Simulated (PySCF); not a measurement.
PySCF job for C4H4Cl2, SMILES C=C(Cl)/C=C\Cl, PBE/def2-TZVP. Geometry: ωB97X-D3(BJ)/def2-SVP. The structure was generated by enumeration; whether it is a known compound was not checked. The values are those of a single conformer.

```python
import numpy as np
from pyscf import gto, scf, dft, lo
from pyscf.data import radii
from pyscf.prop.polarizability import rks as pol

mol = gto.M(
    atom='''
    C    -2.44728027   -0.84810423   -0.44669573
    C    -1.20740703   -0.40145684   -0.20793936
    Cl   -1.00332200    1.11554785    0.61200407
    C    -0.01980563   -1.16402936   -0.62160654
    C     1.29472541   -0.93775102   -0.50992619
    Cl    2.08997217    0.41166737    0.20220312
    H    -3.32403943   -0.27653146   -0.13633450
    H    -2.59706345   -1.80081604   -0.96106240
    H    -0.27354570   -2.10475400   -1.12133698
    H     2.00020105   -1.67250830   -0.90578156
    ''',
    basis='def2-TZVP',
    charge=0,
    spin=0,
    max_memory=1600,
    verbose=4,
)
mf = dft.RKS(mol, xc='pbe').density_fit(auxbasis='def2-universal-jkfit')
mf.grids.level = 3
mf.conv_tol = 1e-10
mf.max_cycle = 100
mf.kernel()
mf.analyze()

# [left out here: the lines that compute and print the populations, bond orders, multipoles, ESP charges and polarizability]
```

Program output:

```
PySCF version 2.14.0

[INPUT] verbose = 4
[INPUT] num. atoms = 10
[INPUT] num. electrons = 62
[INPUT] charge = 0
[INPUT] spin (= nelec alpha-beta = 2S) = 0
[INPUT] symmetry False subgroup None
[INPUT] Mole.unit = angstrom
[INPUT] Symbol           X                Y                Z      unit          X                Y                Z       unit  Magmom
[INPUT]  1 C     -2.447280270000  -0.848104230000  -0.446695730000 AA   -4.624689460352  -1.602684719785  -0.844132590713 Bohr   0.0
[INPUT]  2 C     -1.207407030000  -0.401456840000  -0.207939360000 AA   -2.281668607575  -0.758643478433  -0.392948440917 Bohr   0.0
[INPUT]  3 Cl    -1.003322000000   1.115547850000   0.612004070000 AA   -1.896003794751   2.108079915347   1.156520079419 Bohr   0.0
[INPUT]  4 C     -0.019805630000  -1.164029360000  -0.621606540000 AA   -0.037427216424  -2.199696691353  -1.174666117838 Bohr   0.0
[INPUT]  5 C      1.294725410000  -0.937751020000  -0.509926190000 AA    2.446676431415  -1.772092600832  -0.963620842843 Bohr   0.0
[INPUT]  6 Cl     2.089972170000   0.411667370000   0.202203120000 AA    3.949475009263   0.777938583720   0.382108518333 Bohr   0.0
[INPUT]  7 H     -3.324039430000  -0.276531460000  -0.136334500000 AA   -6.281524149955  -0.522568724226  -0.257634866330 Bohr   0.0
[INPUT]  8 H     -2.597063450000  -1.800816040000  -0.961062400000 AA   -4.907738648618  -3.403049116324  -1.816144724617 Bohr   0.0
[INPUT]  9 H     -0.273545700000  -2.104754000000  -1.121336980000 AA   -0.516926455552  -3.977408619583  -2.119019785547 Bohr   0.0
[INPUT] 10 H      2.000201050000  -1.672508300000  -0.905781560000 AA    3.779832178567  -3.160582628062  -1.711679077081 Bohr   0.0

nuclear repulsion = 321.199820993805
number of shells = 86
number of NR pGTOs = 342
number of NR cGTOs = 222
basis = def2-TZVP
ecp = {}


[settings echo left out]
init E= -1075.23359395464
  HOMO = -0.268104220997195  LUMO = -0.128806390844275  gap/eV = 3.79049
[...]
MO #200 energy= 4.23168823506764   occ= 0
MO #201 energy= 4.25008091583646   occ= 0
MO #202 energy= 4.37109495606756   occ= 0
MO #203 energy= 4.38343685707024   occ= 0
MO #204 energy= 4.38628890823482   occ= 0
MO #205 energy= 4.5370368988673    occ= 0
MO #206 energy= 4.61330306552054   occ= 0
MO #207 energy= 4.69947689481194   occ= 0
MO #208 energy= 4.73922666269643   occ= 0
MO #209 energy= 4.99384720704039   occ= 0
MO #210 energy= 5.11273867816711   occ= 0
MO #211 energy= 10.5273228322156   occ= 0
MO #212 energy= 10.5463258499969   occ= 0
MO #213 energy= 10.5976579720371   occ= 0
MO #214 energy= 10.6334467527415   occ= 0
MO #215 energy= 11.0935966787442   occ= 0
MO #216 energy= 11.1424282414733   occ= 0
MO #217 energy= 21.7474727384768   occ= 0
MO #218 energy= 21.955751935632    occ= 0
MO #219 energy= 22.3321541308993   occ= 0
MO #220 energy= 22.4632605571278   occ= 0
MO #221 energy= 25.3316367723419   occ= 0
MO #222 energy= 25.5706941584796   occ= 0
 ** Mulliken pop on meta-lowdin orthogonal AOs  **
 ** Mulliken pop  **
pop of  0 C 1s            1.99985
pop of  0 C 2s            1.03227
pop of  0 C 3s            0.00379
pop of  0 C 4s            0.00066
pop of  0 C 5s            0.00006
pop of  0 C 2px           1.07189
pop of  0 C 2py           1.09358
pop of  0 C 2pz           1.04597
pop of  0 C 3px           0.00526
pop of  0 C 3py           0.00461
pop of  0 C 3pz           0.00460
pop of  0 C 4px           0.00108
pop of  0 C 4py           0.00042
pop of  0 C 4pz           0.00042
pop of  0 C 3dxy          0.00114
pop of  0 C 3dyz          0.00133
pop of  0 C 3dz^2         0.00116
pop of  0 C 3dxz          0.00064
pop of  0 C 3dx2-y2       0.00146
pop of  0 C 4dxy          0.00029
pop of  0 C 4dyz          0.00012
pop of  0 C 4dz^2         0.00009
pop of  0 C 4dxz          0.00015
pop of  0 C 4dx2-y2       0.00028
pop of  0 C 4f-3          0.00072
pop of  0 C 4f-2          0.00021
pop of  0 C 4f-1          0.00021
pop of  0 C 4f+0          0.00042
pop of  0 C 4f+1          0.00029
pop of  0 C 4f+2          0.00040
pop of  0 C 4f+3          0.00021
pop of  1 C 1s            1.99986
pop of  1 C 2s            0.98192
pop of  1 C 3s            0.00476
pop of  1 C 4s            0.00066
pop of  1 C 5s            0.00008
pop of  1 C 2px           1.05861
pop of  1 C 2py           0.90820
pop of  1 C 2pz           0.99805
pop of  1 C 3px           0.00458
pop of  1 C 3py           0.00444
pop of  1 C 3pz           0.00168
pop of  1 C 4px           0.00104
pop of  1 C 4py           0.00079
pop of  1 C 4pz           0.00035
pop of  1 C 3dxy          0.00172
pop of  1 C 3dyz          0.00255
pop of  1 C 3dz^2         0.00216
pop of  1 C 3dxz          0.00140
pop of  1 C 3dx2-y2       0.00162
pop of  1 C 4dxy          0.00026
pop of  1 C 4dyz          0.00018
pop of  1 C 4dz^2         0.00012
pop of  1 C 4dxz          0.00009
pop of  1 C 4dx2-y2       0.00046
pop of  1 C 4f-3          0.00073
pop of  1 C 4f-2          0.00041
pop of  1 C 4f-1          0.00060
pop of  1 C 4f+0          0.00055
pop of  1 C 4f+1          0.00039
pop of  1 C 4f+2          0.00064
pop of  1 C 4f+3          0.00028
pop of  2 Cl 1s           1.99999
pop of  2 Cl 2s           1.99963
pop of  2 Cl 3s           1.86576
pop of  2 Cl 4s           0.00317
pop of  2 Cl 5s           0.00022
pop of  2 Cl 2px          1.99990
pop of  2 Cl 2py          1.99987
pop of  2 Cl 2pz          1.99989
pop of  2 Cl 3px          1.96177
pop of  2 Cl 3py          1.40560
pop of  2 Cl 3pz          1.76848
pop of  2 Cl 4px          0.00262
pop of  2 Cl 4py          0.00410
pop of  2 Cl 4pz          0.00218
pop of  2 Cl 5px          0.00016
pop of  2 Cl 5py          0.00033
pop of  2 Cl 5pz          0.00019
pop of  2 Cl 6px          0.00018
pop of  2 Cl 6py          0.00006
pop of  2 Cl 6pz          0.00006
pop of  2 Cl 3dxy         0.00189
pop of  2 Cl 3dyz         0.00623
pop of  2 Cl 3dz^2        0.00293
pop of  2 Cl 3dxz         0.00087
pop of  2 Cl 3dx2-y2      0.00502
pop of  2 Cl 4dxy         0.00033
pop of  2 Cl 4dyz         0.00005
pop of  2 Cl 4dz^2        0.00006
pop of  2 Cl 4dxz         0.00011
pop of  2 Cl 4dx2-y2      0.00011
pop of  2 Cl 4f-3         0.00019
pop of  2 Cl 4f-2         0.00012
pop of  2 Cl 4f-1         0.00021
pop of  2 Cl 4f+0         0.00013
pop of  2 Cl 4f+1         0.00002
pop of  2 Cl 4f+2         0.00030
pop of  2 Cl 4f+3         0.00014
pop of  3 C 1s            1.99985
pop of  3 C 2s            0.98180
pop of  3 C 3s            0.00429
pop of  3 C 4s            0.00054
pop of  3 C 5s            0.00009
pop of  3 C 2px           1.02510
pop of  3 C 2py           1.06445
pop of  3 C 2pz           1.04299
pop of  3 C 3px           0.00501
pop of  3 C 3py           0.00385
pop of  3 C 3pz           0.00232
pop of  3 C 4px           0.00125
pop of  3 C 4py           0.00054
pop of  3 C 4pz           0.00020
pop of  3 C 3dxy          0.00110
pop of  3 C 3dyz          0.00122
pop of  3 C 3dz^2         0.00114
pop of  3 C 3dxz          0.00111
pop of  3 C 3dx2-y2       0.00115
pop of  3 C 4dxy          0.00032
pop of  3 C 4dyz          0.00021
pop of  3 C 4dz^2         0.00012
pop of  3 C 4dxz          0.00016
pop of  3 C 4dx2-y2       0.00055
pop of  3 C 4f-3          0.00052
pop of  3 C 4f-2          0.00022
pop of  3 C 4f-1          0.00022
pop of  3 C 4f+0          0.00042
pop of  3 C 4f+1          0.00046
pop of  3 C 4f+2          0.00038
pop of  3 C 4f+3          0.00058
pop of  4 C 1s            1.99986
pop of  4 C 2s            1.02169
pop of  4 C 3s            0.00501
pop of  4 C 4s            0.00091
pop of  4 C 5s            0.00007
pop of  4 C 2px           1.07272
pop of  4 C 2py           0.96496
pop of  4 C 2pz           1.03202
pop of  4 C 3px           0.00577
pop of  4 C 3py           0.00499
pop of  4 C 3pz           0.00278
pop of  4 C 4px           0.00127
pop of  4 C 4py           0.00060
pop of  4 C 4pz           0.00032
pop of  4 C 3dxy          0.00137
pop of  4 C 3dyz          0.00246
pop of  4 C 3dz^2         0.00204
pop of  4 C 3dxz          0.00101
pop of  4 C 3dx2-y2       0.00269
pop of  4 C 4dxy          0.00046
pop of  4 C 4dyz          0.00009
pop of  4 C 4dz^2         0.00006
pop of  4 C 4dxz          0.00021
pop of  4 C 4dx2-y2       0.00007
pop of  4 C 4f-3          0.00030
pop of  4 C 4f-2          0.00081
pop of  4 C 4f-1          0.00045
pop of  4 C 4f+0          0.00056
pop of  4 C 4f+1          0.00045
pop of  4 C 4f+2          0.00026
pop of  4 C 4f+3          0.00092
pop of  5 Cl 1s           1.99999
pop of  5 Cl 2s           1.99963
pop of  5 Cl 3s           1.85835
pop of  5 Cl 4s           0.00341
pop of  5 Cl 5s           0.00022
pop of  5 Cl 2px          1.99989
pop of  5 Cl 2py          1.99987
pop of  5 Cl 2pz          1.99989
pop of  5 Cl 3px          1.80607
pop of  5 Cl 3py          1.51679
pop of  5 Cl 3pz          1.78757
pop of  5 Cl 4px          0.00273
pop of  5 Cl 4py          0.00440
pop of  5 Cl 4pz          0.00227
pop of  5 Cl 5px          0.00020
pop of  5 Cl 5py          0.00029
pop of  5 Cl 5pz          0.00020
pop of  5 Cl 6px          0.00014
pop of  5 Cl 6py          0.00006
pop of  5 Cl 6pz          0.00005
pop of  5 Cl 3dxy         0.00504
pop of  5 Cl 3dyz         0.00459
pop of  5 Cl 3dz^2        0.00308
pop of  5 Cl 3dxz         0.00259
pop of  5 Cl 3dx2-y2      0.00305
pop of  5 Cl 4dxy         0.00013
pop of  5 Cl 4dyz         0.00009
pop of  5 Cl 4dz^2        0.00005
pop of  5 Cl 4dxz         0.00004
pop of  5 Cl 4dx2-y2      0.00026
pop of  5 Cl 4f-3         0.00014
pop of  5 Cl 4f-2         0.00027
pop of  5 Cl 4f-1         0.00015
pop of  5 Cl 4f+0         0.00012
pop of  5 Cl 4f+1         0.00006
pop of  5 Cl 4f+2         0.00012
pop of  5 Cl 4f+3         0.00025
pop of  6 H 1s            0.85046
pop of  6 H 2s            0.00540
pop of  6 H 3s            0.00289
pop of  6 H 2px           0.00046
pop of  6 H 2py           0.00029
pop of  6 H 2pz           0.00027
pop of  7 H 1s            0.85887
pop of  7 H 2s            0.00466
pop of  7 H 3s            0.00263
pop of  7 H 2px           0.00007
pop of  7 H 2py           0.00061
pop of  7 H 2pz           0.00041
pop of  8 H 1s            0.85025
pop of  8 H 2s            0.00486
pop of  8 H 3s            0.00270
pop of  8 H 2px           0.00014
pop of  8 H 2py           0.00059
pop of  8 H 2pz           0.00037
pop of  9 H 1s            0.84702
pop of  9 H 2s            0.00573
pop of  9 H 3s            0.00315
pop of  9 H 2px           0.00051
pop of  9 H 2py           0.00041
pop of  9 H 2pz           0.00027
 [note: PySCF takes these on meta-Lowdin orbitals]
 ** Mulliken atomic charges  **
charge of    0C =     -0.27357
charge of    1C =      0.02082
charge of    2Cl =     -0.03285
charge of    3C =     -0.14215
charge of    4C =     -0.12716
charge of    5Cl =     -0.00207
charge of    6H =      0.14023
charge of    7H =      0.13274
charge of    8H =      0.14109
charge of    9H =      0.14291
Dipole moment(X, Y, Z, Debye): -0.51939, -1.82863, -0.97908
Mulliken charges [-0.2977  0.1709 -0.0853 -0.1938 -0.066  -0.0518  0.1366  0.126   0.1191
  0.1419] spin [0. 0. 0. 0. 0. 0. 0. 0. 0. 0.]
lowdin charges [-0.2    -0.4883  0.411  -0.2088 -0.4759  0.3945  0.1298  0.1332  0.1688
  0.1356] spin [0. 0. 0. 0. 0. 0. 0. 0. 0. 0.]
meta_lowdin charges [-0.2736  0.0208 -0.0328 -0.1421 -0.1272 -0.0021  0.1402  0.1327  0.1411
  0.1429] spin [0. 0. 0. 0. 0. 0. 0. 0. 0. 0.]
IAO charges [-0.3277 -0.005  -0.0123 -0.1747 -0.1766  0.0202  0.1703  0.1608  0.1711
  0.1738] spin [0. 0. 0. 0. 0. 0. 0. 0. 0. 0.]
bond order C1-C2: Mayer 1.751, Wiberg (Lowdin) 2.022
bond order C1-Cl3: Mayer 0.089, Wiberg (Lowdin) 0.245
bond order C2-Cl3: Mayer 1.117, Wiberg (Lowdin) 1.665
bond order C1-C4: Mayer 0.039, Wiberg (Lowdin) 0.257
bond order C2-C4: Mayer 1.087, Wiberg (Lowdin) 1.290
bond order Cl3-C4: Mayer -0.004, Wiberg (Lowdin) 0.131
bond order C1-C5: Mayer 0.107, Wiberg (Lowdin) 0.096
bond order C2-C5: Mayer 0.013, Wiberg (Lowdin) 0.218
bond order C4-C5: Mayer 1.815, Wiberg (Lowdin) 2.029
bond order C4-Cl6: Mayer 0.083, Wiberg (Lowdin) 0.219
bond order C5-Cl6: Mayer 1.184, Wiberg (Lowdin) 1.786
bond order C1-H7: Mayer 0.945, Wiberg (Lowdin) 0.885
bond order C2-H7: Mayer 0.012, Wiberg (Lowdin) 0.118
bond order C1-H8: Mayer 0.942, Wiberg (Lowdin) 0.872
bond order C2-H8: Mayer -0.001, Wiberg (Lowdin) 0.119
bond order C4-H9: Mayer 0.913, Wiberg (Lowdin) 0.781
bond order C5-H9: Mayer 0.017, Wiberg (Lowdin) 0.127
bond order C4-H10: Mayer -0.001, Wiberg (Lowdin) 0.123
bond order C5-H10: Mayer 0.938, Wiberg (Lowdin) 0.859
dipole / D [-0.5194 -1.8286 -0.9791] traceless quadrupole (Buckingham) / D A [[ 1.4081  0.4512  0.2311]
 [ 0.4512  2.4891  4.7916]
 [ 0.2311  4.7916 -3.8973]]
ESP charges [-5.349e-01  1.515e-01 -5.250e-02 -1.240e-02 -2.998e-01 -5.000e-04
  2.138e-01  2.158e-01  1.167e-01  2.023e-01]
Isotropic polarizability 78.3063782829
Polarizability anisotropy 54.3269503021
 [note: both in bohr^3. This anisotropy is taken from the diagonal elements only, so it depends on the orientation; the off-diagonal elements are large here (xy 11.13, xz 5.60, yz 14.85), and the true, rotation-invariant anisotropy is larger]
```

The run converged.
